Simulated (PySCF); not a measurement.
**Hs⁹⁴⁺: ionisation energy**

Hs⁹⁴⁺ [Ne] 3s2 3p2 (3P) → Hs⁹⁵⁺ [Ne] 3s2 3p1 (2P), as a difference of total energies. All numbers are calculated (PySCF 2.14, no relativity, point nucleus, in an even-tempered Gaussian basis (16 s from 40 bohr⁻², ratio 2.5; 10 p from 52 bohr⁻², ratio 2.5; 4 d from 190 bohr⁻², ratio 2.7; 4 f from 290 bohr⁻², ratio 2.7)). Correlated levels: outer shells: 1s2 frozen; virtual orbitals above 40 to 60 times the deepest correlated orbital energy dropped. The calculations carry no spin-orbit coupling.

| method | ionisation energy (eV) |
| --- | --- |
| UHF | 14443.4 |
| MP2 (outer shells) | 14442.8 |
| SCS-MP2 (outer shells) | 14442.4 |
| CCSD (outer shells) | 14441.9 |
| CCSD(T) (outer shells) | 14441.8 |

Spin-orbit coupling is strong in these open shells (close to jj coupling). The scalar numbers leave it out and a first-order estimate fails, so it can dominate the gap to the real levels.

The gap to the reference is mostly relativistic.

For comparison: 17500 ± 400 eV (theoretical estimate listed by NIST; NIST Atomic Spectra Database, ionization energies).
